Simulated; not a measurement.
Consider the ligand exchange at the Al–C bond: `O[C](F)(F)[AlH2]` + `CCN` → `CC[NH][AlH2]` + `OC(F)F`.

Program: an electronic-structure code. Geometries: PBE0-D4/def2-TZVP. ΔE: electronic, gas phase. CBS: MP2 limit from def2 TZ/QZ plus the TZ coupled-cluster correction, frozen cores. DFT in def2-TZVPP. HSE06 is defined as in plane-wave codes. Each species was taken in one conformer, which may not be the lowest.

```csv
level,ΔE (kJ/mol),difference from CCSD(T)/CBS
LDA (SPW92),-128.8,1.8
PBE-D4,-121.6,9.0
r2SCANh-D4,-132.5,-1.9
HSE06-D4,-127.6,3.0
BHLYP-D4,-134.5,-3.9
PBE-QIDH,-135.4,-4.8
RPA@PBE/def2-TZVPP,-131.7,-1.1
HF/def2-SVP,-139.0,-8.4
SCS-MP2/def2-TZVPP,-138.8,-8.2
CCSD/CBS(def2),-130.9,-0.3
CCSD(T)/CBS,-130.6,0
```

Largest T1 diagnostic among the species: 0.013.

From BLYP to BHLYP (50 % exact exchange), in def2-TZVPP and without D4, ΔE moves by −12.4 kJ/mol. At CCSD(T), def2-SVP lies −8.0 kJ/mol from the extrapolated value and def2-TZVPP −4.9 kJ/mol.

CCSD(T)/CBS has its own doubt, a few kJ/mol and more with outer-core shells, so smaller differences from it don't rank the levels.

Wall-clock times of runs on species here (6 to 12 atoms): HSE06-D4/def2-TZVPP single point, 1.6 s; PBE0-D4/def2-TZVP vibrational analysis (4 runs), 39 s to 3.7 min each. They ran on 2 threads of Arm Neoverse V1 (where recorded). Some hosts were shared, and the program was a development build.
